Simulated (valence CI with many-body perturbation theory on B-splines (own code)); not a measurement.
Results of a calculation; reference values are marked as such.
## Sensitivity of CI+MBPT for Pa LXXXVII

Level of theory: configuration interaction combined with many-body perturbation theory (CI+MBPT): three valence electrons over a frozen Dirac-Fock core [He], radial functions for each j: 6 s, 6 p, 5 d, 3 f, 1 g, with the one-electron correlation potential Σ1 (screened to all orders), the two-electron term Σ2, the three-electron term Σ3, Breit, model QED; selected single and double excitations, second order for the rest, scaled by the run's own slope (own B-spline code, finite nucleus).

No measured spectrum was set against this ion. As an estimate, large intervals hold to a few tenths of a per cent, small ones and those within an open d or f shell to about a per cent.

The reference run has the lowest level (2s^2 2p1/2) J=1/2 and an ionisation energy of 30788.3 eV. Its largest variational space holds 3132 state functions.

Levels are named by their leading jj configuration (3d3/2^4 stands for four electrons in 3d with j = 3/2), which in mixed levels can hold well under half, so a name can repeat and another be missing. Letters in brackets count levels of one name in rising energy.

Changed runs:
A. highest l in the core sums 6 → 5
B. lowest core n in screening and Σ2 1 → 4; cutoff of virtual states (hartree) 16562 → 440000
C. QED terms on → off
D. highest l in the core sums 6 → 2 (bad on purpose)

Excitation energies of the reference run in eV, and shifts in cm⁻¹:

| Level | Reference | A | C | D |
| --- | --- | --- | --- | --- |
| (2s 2p1/2^2) J=1/2 | 397.3 | -3.7 | +312352 | -695 |
| (2s^2 2p3/2) J=3/2 | 3873.8 | +0.6 | -14590 | +304 |
| (2s 2p1/2 2p3/2) J=3/2 [a] | 4156.2 | -3.1 | +293076 | -377 |
| (2s 2p1/2 2p3/2) J=5/2 | 4199.4 | -3.1 | +293013 | -377 |
| (2s 2p1/2 2p3/2) J=3/2 [b] | 4302.4 | -3.1 | +293776 | -377 |
| (2s 2p1/2 2p3/2) J=1/2 | 4302.5 | -3.1 | +293852 | -378 |
| (2p1/2^2 2p3/2) J=3/2 | 4708.2 | -6.8 | +600597 | -1060 |
| (2s 2p3/2^2) J=5/2 | 8048.3 | -2.4 | +273860 | -59 |
| (2s 2p3/2^2) J=1/2 | 8195.4 | -2.5 | +274520 | -59 |
| (2s 2p3/2^2) J=3/2 | 8196.0 | -2.4 | +274831 | -59 |
| (2p1/2 2p3/2^2) J=3/2 | 8513.1 | -6.2 | +588063 | -755 |
| (2p1/2 2p3/2^2) J=5/2 | 8533.7 | -6.2 | +588008 | -755 |
| Ionisation energy (eV) | 30788.3 | +0.0007 | +5.3 | +0.086 |

Run B: It gave no result: the setting left no core shell for the response of the core. The program said: "need at least one array to concatenate".

Cost: 5 timed runs behind this (1 unconverged or failed) lasted 3.1 to 4.1 s of wall time each (median 3.7 s), on one thread of Arm Neoverse V2. The hosts were shared, so the times are rough.
